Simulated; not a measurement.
Problem. The astatine ion At2+, configuration [Hg] 6p3. Calculated with a radial shooting solver on a logarithmic mesh with Libxc functionals: Dirac Kohn-Sham, PBE, spin-unpolarised, spherical densities, point nucleus; open shells fill j = l - 1/2 first. Some entries of the table are withheld. Estimate them.

orbital,occ.,eigenvalue (hartree),r(max) (bohr),<r^2> (bohr^2)
1s1/2,2,-3519.732,0.009289,0.0003248
2s1/2,2,-638.0113,0.05453,0.004850
2p1/2,2,-613.4472,0.03964,0.003395
2p3/2,4,-517.8706,0.04771,0.004571
3s1/2,2,-156.1466,0.1535,0.03139
3p1/2,2,-145.0510,0.1428,0.02843
3p3/2,4,-123.5040,0.1590,0.03470
3d3/2,4,-105.5012,0.1231,0.02633
3d5/2,6,-100.9721,0.1275,0.02801
4s1/2,2,-37.28656,0.3439,0.1489
4p1/2,2,-32.42290,0.3409,0.1503
4p3/2,4,-27.04207,0.3733,0.1803
4d3/2,4,-19.17680,0.3632,0.1847
4d5/2,6,-18.17380,0.3729,0.1948
4f5/2,6,(1),0.3254,0.2044
4f7/2,8,(2),0.3298,0.2102
5s1/2,2,-7.50022,0.7370,0.6973
5p1/2,2,-5.76464,0.7676,0.7841
5p3/2,4,-4.66872,0.8421,0.9532
5d3/2,4,-2.20474,0.9498,(3)
5d5/2,6,-2.06035,0.9776,(4)
6s1/2,2,-1.34370,1.697,(5)
6p1/2,2,-0.93183,1.922,5.411
6p3/2,1,-0.79514,2.144,6.715

Solution. 
(1) 4f5/2 eigenvalue (hartree): -7.92564
(2) 4f7/2 eigenvalue (hartree): -7.68699
(3) 5d3/2 <r^2> (bohr^2): 1.386
(4) 5d5/2 <r^2> (bohr^2): 1.479
(5) 6s1/2 <r^2> (bohr^2): 4.013

The calculation behind this took 0.21 s of wall time on one thread (processor not recorded).
